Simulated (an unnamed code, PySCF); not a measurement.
C₃H₁₁NSi (SMILES C[SiH2]N(C)C), singlet, geometry from GFN2-xTB, with bond 11-4 at 2.4 times its length. Base run: PySCF with CASSCF(6,6)/STO-3G.

The PySCF input:
```python
from pyscf import gto, scf, mcscf
import numpy

mol = gto.M(
    atom='''
Si    0.804833    0.537749   -0.423762
C     2.133808   -0.529458    0.401951
N    -0.738432    0.044601    0.158364
C    -1.901979    0.847330   -0.118284
C    -1.081892   -1.333525    0.407540
H     0.985761    0.446067   -1.888631
H     0.923017    1.944138   -0.021326
H     1.980848   -0.608668    1.473706
H     2.166927   -1.534314   -0.007988
H     3.110366   -0.085075    0.241308
H    -3.125430    0.075171   -2.318733
H    -1.609763    1.887101   -0.235151
H    -2.612779    0.770544    0.709654
H    -0.188730   -1.900497    0.651608
H    -1.777072   -1.394237    1.250775
H    -1.565087   -1.797425   -0.461928
''',
    basis='sto-3g',
    charge=0,
    spin=0,
    verbose=4,
)

mf = scf.RHF(mol)
mf.kernel()
mc = mcscf.CASSCF(mf, 6, 6)
mc.fix_spin_(ss=0.0)
mc.kernel()
occ = numpy.linalg.eigvalsh(mc.fcisolver.make_rdm1(mc.ci, mc.ncas, mc.nelecas))[::-1]
ss = mc.fcisolver.spin_square(mc.ci, mc.ncas, mc.nelecas)[0]
print('natural occupations', occ.round(4), ' <S^2>', round(ss, 4))
```

Programs used: unnamed code, PySCF; a row that names a program was run with it.

Variants of this job, named by their change:

| change | ΔE vs base (mEh) | natural occupations | <S^2> of the state |
|---|---|---|---|
| base | 0.000 | 1.99 1.98 1.31 0.69 0.02 0.01 | 0.00 |
| orbitals = fixed (CASCI); correction = SC-NEVPT2 | (withheld) | (withheld) | 0.00 |
| fix_spin_ = off | 0.000 | 1.99 1.98 1.31 0.69 0.02 0.01 | 0.00 |
| active space = 2 electrons, 2 orbitals | 23.861 | 1.30 0.70 | 0.00 |
| code = unnamed; correction = SC-NEVPT2, all electrons | -218.9 | - | - |
| code = unnamed | -7.985 | - | - |
| conv_tol = 1e-5 | 0.648 | 1.99 1.98 1.31 0.69 0.02 0.01 | 0.00 |
| start = MP2 natural orbitals | -7.238 | 1.98 1.98 1.31 0.69 0.02 0.02 | 0.00 |
| state_average = 2 states | (withheld) | - | - |
| active space = 6 electrons, 8 orbitals | -6.441 | 1.98 1.97 1.30 0.70 0.03 0.02 0.00 0.00 | 0.00 |
| active space = 10 electrons, 9 orbitals | (withheld) | (withheld) | 0.00 |

Q: What belongs in the gaps?

A: 
- orbitals = fixed (CASCI); correction = SC-NEVPT2, ΔE vs base (mEh): -216.9
- orbitals = fixed (CASCI); correction = SC-NEVPT2, natural occupations: 2.00 1.99 1.32 0.68 0.01 0.00
- state_average = 2 states, ΔE vs base (mEh): 22.447
- active space = 10 electrons, 9 orbitals, ΔE vs base (mEh): -20.109
- active space = 10 electrons, 9 orbitals, natural occupations: 2.00 1.99 1.98 1.97 1.31 0.69 0.03 0.02 0.02

Active orbitals are taken around the Fermi level unless the row says otherwise; CASSCF can end in different local minima, and two programs can end on different orbitals. State-averaged rows give the lowest state.
